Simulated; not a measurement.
Reactions of C₂H₈OSi₂, SMILES `COC1[SiH2][SiH2]1`.

Calculated with an electronic-structure code (gas phase, PBE0-D4/def2-TZVP geometries, no zero-point term in ΔE). CCSD(T)/CBS is the MP2 limit (def2-TZVPP, def2-QZVPP) plus CCSD(T) − MP2 in def2-TZVPP, frozen cores. This one scheme is used for every species, atoms too. Functionals use def2-TZVPP. Open shells (•) are unrestricted, without spin–orbit coupling. Spin–orbit coupling would lower the free atoms: a little for C, O, Si. Each species was taken in one conformer, which may not be the lowest. Close contacts that the SMILES don't draw, and that count in the energies: H···Si 1.61 Å in `ClC1[SiH2][SiH2]1`.

| reaction | CCSD/CBS(def2) (kcal/mol) | ωB97M-V (kcal/mol) | B2PLYP (kcal/mol) | HF/CBS(def2) (kcal/mol) |
| --- | --- | --- | --- | --- |
| `COC1[SiH2][SiH2]1` → `C=C[SiH2][SiH2]O` | -64.6 | -60.1 | -63.1 | -72.0 |
| `COC1[SiH2][SiH2]1` → `C=CO[SiH2][SiH3]` | -49.2 | -46.3 | -49.6 | -59.4 |
| `COC1[SiH2][SiH2]1` → 2 C• + 8 H• + O• + 2 Si• | 1043.3 | 1061.0 | 1043.7 | 764.7 |
| `COC1[SiH2][SiH2]1` → `C=C[SiH2]O[SiH3]` | -93.8 | -89.0 | -92.2 | -107.4 |
| `COC1[SiH2][SiH2]1` → `O/C=C/[SiH2][SiH3]` | -32.5 | -30.6 | -32.9 | -39.2 |
| `COC1[SiH2][SiH2]1` + HCl → `ClC1[SiH2][SiH2]1` + CH₃OH | 2.6 | 0.7 | 3.2 | 5.3 |
| `COC1[SiH2][SiH2]1` → `O[Si@H]1C[C@@H]1[SiH3]` | -61.0 | -59.5 | -58.7 | -62.8 |
| `COC1[SiH2][SiH2]1` + NH₃ → `NC1[SiH2][SiH2]1` + CH₃OH | -1.7 | -0.9 | -0.9 | -2.5 |

**Question.** Give the CCSD(T)/CBS values in the same order. (Best estimate.)

**Answer.** Computed: -63.2, -47.9, 1058.8, -91.6, -31.8, 2.4, -59.9, -1.1 kcal/mol.

Largest T1 diagnostic: 0.015, for `ClC1[SiH2][SiH2]1`.

Wall-clock times of runs on species here (2 to 13 atoms): PBE0-D4/def2-TZVPP single point (11 runs), 0.2 to 5 s each on 2 to 4 threads; CCSD(T)/def2-QZVPP single point (3 runs), 0.95 to 87 s each on 2 threads; PBE0-D4/def2-TZVP relaxation (11 runs), 0.65 s to 1.7 min each on 2 to 4 threads; PBE0-D4/def2-TZVP vibrational analysis (8 runs), 1.5 s to 4.7 min each on 2 to 4 threads. They ran on various AMD EPYC, Arm Neoverse and Intel Xeon processors (where recorded). Some hosts were shared, and the program was a development build.
